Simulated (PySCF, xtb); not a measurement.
C₂H₉BSi, SMILES CB(C)[SiH3].

Harmonic wavenumbers (cm⁻¹) from GFN2-xTB run with xtb 6.7.1 at its own minimum, in rising order: 20, 58, 92, 189, 243, 281, 477, 500, 534, 678, 813, 820, 825, 839, 848, 878, 1116, 1128, 1383, 1389, 1479, 1482, 1495, 1500, 2176, 2181, 2193, 2970, 2978, 3004, 3008, 3016, 3020.

### Question
What does PBE0-D3(BJ)/def2-SVP (PySCF) give at its own minimum? (Estimate from the structure and the level; the computed values follow.)

### Answer
29, 104, 144, 181, 267, 292, 483, 500, 569, 616, 834, 837, 844, 882, 931, 945, 1101, 1143, 1293, 1314, 1399, 1401, 1442, 1444, 2186, 2199, 2207, 3013, 3014, 3105, 3106, 3157, 3159. Paired by order, the mean absolute difference is 48 cm⁻¹ and the zero-point energies are 62.4 and 63.1 kcal/mol.
